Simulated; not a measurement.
**Nudged elastic band run: CH3FSSn**

The input (input.yaml):

```yaml
crystal:
  periodic: [false, false, false]
  atoms:
    - { symbol: C, position_ang: [-0.822109, -0.0566, 0.398711] }
    - { symbol: S, position_ang: [-0.212752, -1.294052, -0.815265] }
    - { symbol: Sn, position_ang: [2.03313, -0.428004, -1.37835] }
    - { symbol: F, position_ang: [1.920105, 1.162006, -0.171317] }
    - { symbol: H, position_ang: [-0.057439, 0.727058, 0.567195] }
    - { symbol: H, position_ang: [-1.750971, 0.398325, 0.004024] }
    - { symbol: H, position_ang: [-1.048764, -0.576733, 1.349302] }
basis:
  gaussian: { orbitals: def2-SVP }
hamiltonian:
  xc: pbe
neb:
  order_check: false
  images: 7
  f_tol: 0.2
  max_iterations: 57
  final_atoms:
    - { symbol: C, position_ang: [-1.09322366, -0.09031164, 0.51668529] }
    - { symbol: S, position_ang: [0.09947447, -0.84471491, -0.66373105] }
    - { symbol: Sn, position_ang: [1.94415748, 0.78716287, -0.449011] }
    - { symbol: F, position_ang: [3.16857487, -0.09291062, -1.73424569] }
    - { symbol: H, position_ang: [-0.70846475, 0.83955492, 0.98671705] }
    - { symbol: H, position_ang: [-2.03007141, 0.15232281, -0.02084392] }
    - { symbol: H, position_ang: [-1.319247, -0.81910344, 1.31872931] }
  initial_path:
    images:
      - { positions_ang: [[-0.822109, -0.0566, 0.398711], [-0.212752, -1.294052, -0.815265], [2.03313, -0.428004, -1.37835], [1.920105, 1.162006, -0.171317], [-0.057439, 0.727058, 0.567195], [-1.750971, 0.398325, 0.004024], [-1.048764, -0.576733, 1.349302]] }
      - { positions_ang: [[-0.86714253, -0.08737162, 0.43408383], [-0.07825177, -1.26288919, -0.6282771], [1.87064419, -0.14944238, -1.33129852], [2.28307521, 0.97541813, -0.44233161], [-0.21250188, 0.70829558, 0.7171892], [-1.71393224, 0.3755885, -0.08277667], [-1.22069098, -0.62759903, 1.28771088]] }
      - { positions_ang: [[-0.91217607, -0.11814324, 0.46945666], [0.05624846, -1.23172637, -0.44128921], [1.70815839, 0.12911925, -1.28424704], [2.64604543, 0.78883026, -0.71334623], [-0.36756476, 0.68953316, 0.86718341], [-1.67689348, 0.352852, -0.16957734], [-1.39261796, -0.67846506, 1.22611975]] }
      - { positions_ang: [[-0.9572096, -0.14891485, 0.50482948], [0.19074869, -1.20056356, -0.25430131], [1.54567258, 0.40768087, -1.23719556], [3.00901564, 0.60224239, -0.98436084], [-0.52262765, 0.67077074, 1.01717761], [-1.63985472, 0.3301155, -0.25637801], [-1.56454494, -0.72933109, 1.16452863]] }
      - { positions_ang: [[-1.00224314, -0.17968647, 0.54020231], [0.32524891, -1.16940075, -0.06731341], [1.38318678, 0.68624249, -1.19014408], [3.37198585, 0.41565452, -1.25537546], [-0.67769053, 0.65200832, 1.16717182], [-1.60281595, 0.307379, -0.34317868], [-1.73647192, -0.78019712, 1.1029375]] }
      - { positions_ang: [[-1.02498827, -0.15734276, 0.53432306], [0.2688053, -1.08822929, -0.21641782], [1.52342945, 0.71147259, -1.00486081], [3.32113311, 0.28851323, -1.37509301], [-0.68538408, 0.69889497, 1.12205813], [-1.70962982, 0.26861495, -0.26259499], [-1.63216569, -0.7899237, 1.15688545]] }
      - { positions_ang: [[-1.0477334, -0.13499906, 0.5284438], [0.21236169, -1.00705783, -0.36552223], [1.66367213, 0.73670268, -0.81957754], [3.27028036, 0.16137195, -1.49481057], [-0.69307764, 0.74578162, 1.07694444], [-1.81644368, 0.22985091, -0.1820113], [-1.52785946, -0.79965028, 1.21083341]] }
      - { positions_ang: [[-1.07047853, -0.11265535, 0.52256454], [0.15591808, -0.92588637, -0.51462664], [1.8039148, 0.76193278, -0.63429427], [3.21942762, 0.03423066, -1.61452813], [-0.7007712, 0.79266827, 1.03183074], [-1.92325755, 0.19108686, -0.10142761], [-1.42355323, -0.80937686, 1.26478136]] }
      - { positions_ang: [[-1.09322366, -0.09031164, 0.51668529], [0.09947447, -0.84471491, -0.66373105], [1.94415748, 0.78716287, -0.449011], [3.16857487, -0.09291062, -1.73424569], [-0.70846475, 0.83955492, 0.98671705], [-2.03007141, 0.15232281, -0.02084392], [-1.319247, -0.81910344, 1.31872931]] }
```

Command:

```bash
$ dft run input.yaml --threads 1 --pin off --max-ram 2048MiB --backend cpu --events-out ev --progress --plain --runs-dir out
```

Output, in part (warnings, iteration lines, the closing report on the highest movable image, with atoms numbered from 0):

```
NEB end point (image 0): max|allowed force component| = 9.453e-3 eV/Å (the criterion of neb.relax_end_points is 4.000e-2)
NEB end point (image 8): max|allowed force component| = 2.355e-3 eV/Å (the criterion of neb.relax_end_points is 4.000e-2)
NEB iter   1: max|band force component| = 7.757e1 eV/Å  barrier→ = 21.9937 eV  barrier← = 21.8414 eV  Δτ_max = 0.2000 Å  (248 SCF iters)
NEB iter   2: max|band force component| = 4.218e1 eV/Å  barrier→ = 11.3344 eV  barrier← = 11.1821 eV  Δτ_max = 0.1987 Å  (239 SCF iters)
NEB iter   3: max|band force component| = 1.838e1 eV/Å  barrier→ = 4.8533 eV  barrier← = 4.7010 eV  Δτ_max = 0.1969 Å  (232 SCF iters)
NEB iter   4: max|band force component| = 9.363e0 eV/Å  barrier→ = 1.9438 eV  barrier← = 1.7915 eV  Δτ_max = 0.2000 Å  (234 SCF iters)
NEB iter   5: max|band force component| = 3.886e0 eV/Å  barrier→ = 0.7960 eV  barrier← = 0.6437 eV  Δτ_max = 0.2000 Å  (232 SCF iters)
NEB iter   6: max|band force component| = 1.696e0 eV/Å  barrier→ = 0.5185 eV  barrier← = 0.3662 eV  Δτ_max = 0.1969 Å  (224 SCF iters)
NEB iter   7: max|band force component| = 8.573e-1 eV/Å  barrier→ = 0.5259 eV  barrier← = 0.3737 eV  Δτ_max = 0.2000 Å  (215 SCF iters)
NEB iter   8: max|band force component| = 1.068e0 eV/Å  barrier→ = 0.5119 eV  barrier← = 0.3597 eV  Δτ_max = 0.1009 Å  (233 SCF iters)
NEB iter   9: max|band force component| = 4.613e-1 eV/Å  barrier→ = 0.5138 eV  barrier← = 0.3615 eV  CI = image 3  Δτ_max = 0.1871 Å  (204 SCF iters)
NEB iter  10: max|band force component| = 3.503e-1 eV/Å  barrier→ = 0.5219 eV  barrier← = 0.3697 eV  CI = image 3  Δτ_max = 0.0722 Å  (223 SCF iters)
NEB iter  11: max|band force component| = 2.283e-1 eV/Å  barrier→ = 0.5212 eV  barrier← = 0.3689 eV  CI = image 3  Δτ_max = 0.0334 Å  (204 SCF iters)
NEB iter  12: max|band force component| = 8.124e-2 eV/Å  barrier→ = 0.5202 eV  barrier← = 0.3679 eV  CI = image 3  Δτ_max = 0.0000 Å  (405 SCF iters)
Total energy: -20455.96917564 eV, -751.7430016510 hartree
Atom 0 at    -0.902074    -0.111323     0.531296 Å, force     0.008521    -0.031244     0.003696 eV/Å
Atom 1 at     0.243671    -1.372582    -0.183997 Å, force     0.014019    -0.009587     0.006578 eV/Å
Atom 2 at     1.355308     0.179153    -1.804297 Å, force     0.009275     0.010172     0.009527 eV/Å
Atom 3 at     2.844150     0.855485    -0.673423 Å, force    -0.012664    -0.005201    -0.014454 eV/Å
Atom 4 at    -0.387925     0.529140     1.273679 Å, force     0.000216     0.006034     0.000755 eV/Å
Atom 5 at    -1.388392     0.526421    -0.236408 Å, force    -0.004855     0.019953    -0.000660 eV/Å
Atom 6 at    -1.703537    -0.674293     1.047450 Å, force    -0.014512     0.009872    -0.005441 eV/Å
Dipole moment:    -0.384907     0.200954    -0.387455 e Å
```

The forces met the threshold. The threshold of 0.2 eV/Å is loose, so the images may lie well off the minimum-energy path. The order of the stationary point at the top wasn't checked.

Final band (atoms are numbered from 1 in the order of the input):

| image | path coordinate (Å) | energy (eV) | dihedral C1–S2–Sn3–F4 (°) |
| --- | --- | --- | --- |
| 0 | 0.00 | 0.00 | 0 |
| 1 | 0.79 | 0.06 | 11 |
| 2 | 1.57 | 0.31 | 45 |
| 3 | 2.36 | 0.52 | 90 |
| 4 | 3.09 | 0.39 | 124 |
| 5 | 3.82 | 0.22 | 156 |
| 6 | 4.55 | 0.18 | -180 |
| 7 | 5.28 | 0.17 | -179 |
| 8 | 6.01 | 0.15 | 180 |

Run time: 4 min on 1 thread of Intel(R) Xeon(R) Platinum 8259CL CPU @ 2.50GHz (Skylake/Cascade Lake), on a shared host, peak memory 0.14 GiB.
